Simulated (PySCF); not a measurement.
Electronic structure of Cm⁺ (curium, charge +1) at the PBE level

Configuration: [Rn] 5f7 7s2, high-spin 8S determinant. All numbers are calculated (PySCF 2.14, the spin-free X2C one-electron Hamiltonian (Gaussian nucleus), in cc-pVDZ-X2C (9s8p6d4f1g, 100 functions)).

| Quantity | Value |
| --- | --- |
| Total energy | -31228.29 hartree |
| One-electron energy | -42287.57 hartree |
| Hartree (Coulomb) energy | 11586.86 hartree |
| Exchange-correlation energy | -527.57 hartree |
| ⟨S²⟩ | 15.7549 |
| ⟨L²⟩ | 0.000 |
| Sum of ⟨r⟩ | 55.12 bohr |
| Sum of ⟨r²⟩ | 79.97 bohr² |
| Langevin diamagnetic susceptibility | -63.3 ×10⁻⁶ cm³/mol |

```json
{"shell": "1s α", "electrons": "1", "mean orbital energy (eV)": "-128008.0", "rms radius, mean of both spins (bohr)": "0.0143"}
{"shell": "1s β", "electrons": "1", "mean orbital energy (eV)": "-128008.0", "rms radius, mean of both spins (bohr)": "0.0143"}
{"shell": "2s α", "electrons": "1", "mean orbital energy (eV)": "-24331.4", "rms radius, mean of both spins (bohr)": "0.0579"}
{"shell": "2s β", "electrons": "1", "mean orbital energy (eV)": "-24331.3", "rms radius, mean of both spins (bohr)": "0.0579"}
{"shell": "2p α", "electrons": "3", "mean orbital energy (eV)": "-20115.0", "rms radius, mean of both spins (bohr)": "0.0552"}
{"shell": "2p β", "electrons": "3", "mean orbital energy (eV)": "-20115.0", "rms radius, mean of both spins (bohr)": "0.0552"}
{"shell": "3s α", "electrons": "1", "mean orbital energy (eV)": "-6238.6", "rms radius, mean of both spins (bohr)": "0.148"}
{"shell": "3s β", "electrons": "1", "mean orbital energy (eV)": "-6237.8", "rms radius, mean of both spins (bohr)": "0.148"}
{"shell": "3p α", "electrons": "3", "mean orbital energy (eV)": "-5073.5", "rms radius, mean of both spins (bohr)": "0.154"}
{"shell": "3p β", "electrons": "3", "mean orbital energy (eV)": "-5072.6", "rms radius, mean of both spins (bohr)": "0.154"}
{"shell": "3d α", "electrons": "5", "mean orbital energy (eV)": "-4041.9", "rms radius, mean of both spins (bohr)": "0.142"}
{"shell": "3d β", "electrons": "5", "mean orbital energy (eV)": "-4041.2", "rms radius, mean of both spins (bohr)": "0.142"}
{"shell": "4s α", "electrons": "1", "mean orbital energy (eV)": "-1637.7", "rms radius, mean of both spins (bohr)": "0.318"}
{"shell": "4s β", "electrons": "1", "mean orbital energy (eV)": "-1637.1", "rms radius, mean of both spins (bohr)": "0.318"}
{"shell": "4p α", "electrons": "3", "mean orbital energy (eV)": "-1254.6", "rms radius, mean of both spins (bohr)": "0.343"}
{"shell": "4p β", "electrons": "3", "mean orbital energy (eV)": "-1254.2", "rms radius, mean of both spins (bohr)": "0.343"}
{"shell": "4d α", "electrons": "5", "mean orbital energy (eV)": "-866.84", "rms radius, mean of both spins (bohr)": "0.359"}
{"shell": "4d β", "electrons": "5", "mean orbital energy (eV)": "-866.33", "rms radius, mean of both spins (bohr)": "0.359"}
{"shell": "4f α", "electrons": "7", "mean orbital energy (eV)": "-476.87", "rms radius, mean of both spins (bohr)": "0.354"}
{"shell": "4f β", "electrons": "7", "mean orbital energy (eV)": "-476.07", "rms radius, mean of both spins (bohr)": "0.354"}
{"shell": "5s α", "electrons": "1", "mean orbital energy (eV)": "-380.04", "rms radius, mean of both spins (bohr)": "0.650"}
{"shell": "5s β", "electrons": "1", "mean orbital energy (eV)": "-377.38", "rms radius, mean of both spins (bohr)": "0.650"}
{"shell": "5p α", "electrons": "3", "mean orbital energy (eV)": "-258.49", "rms radius, mean of both spins (bohr)": "0.731"}
{"shell": "5p β", "electrons": "3", "mean orbital energy (eV)": "-255.09", "rms radius, mean of both spins (bohr)": "0.731"}
{"shell": "5d α", "electrons": "5", "mean orbital energy (eV)": "-130.08", "rms radius, mean of both spins (bohr)": "0.859"}
{"shell": "5d β", "electrons": "5", "mean orbital energy (eV)": "-125.95", "rms radius, mean of both spins (bohr)": "0.859"}
{"shell": "6s α", "electrons": "1", "mean orbital energy (eV)": "-65.097", "rms radius, mean of both spins (bohr)": "1.43"}
{"shell": "6s β", "electrons": "1", "mean orbital energy (eV)": "-61.217", "rms radius, mean of both spins (bohr)": "1.43"}
{"shell": "6p α", "electrons": "3", "mean orbital energy (eV)": "-35.415", "rms radius, mean of both spins (bohr)": "1.77"}
{"shell": "6p β", "electrons": "3", "mean orbital energy (eV)": "-32.564", "rms radius, mean of both spins (bohr)": "1.77"}
{"shell": "5f α", "electrons": "7", "mean orbital energy (eV)": "-16.360", "rms radius, mean of both spins (bohr)": "1.33"}
{"shell": "7s α", "electrons": "1", "mean orbital energy (eV)": "-10.758", "rms radius, mean of both spins (bohr)": "3.81"}
{"shell": "7s β", "electrons": "1", "mean orbital energy (eV)": "-10.293", "rms radius, mean of both spins (bohr)": "3.81"}
```

Spin-orbit coupling, which splits the p, d and f shells strongly at this Z, is absent.

Densities and radii are taken from the X2C orbitals without a picture-change correction, which distorts them close to the nucleus.
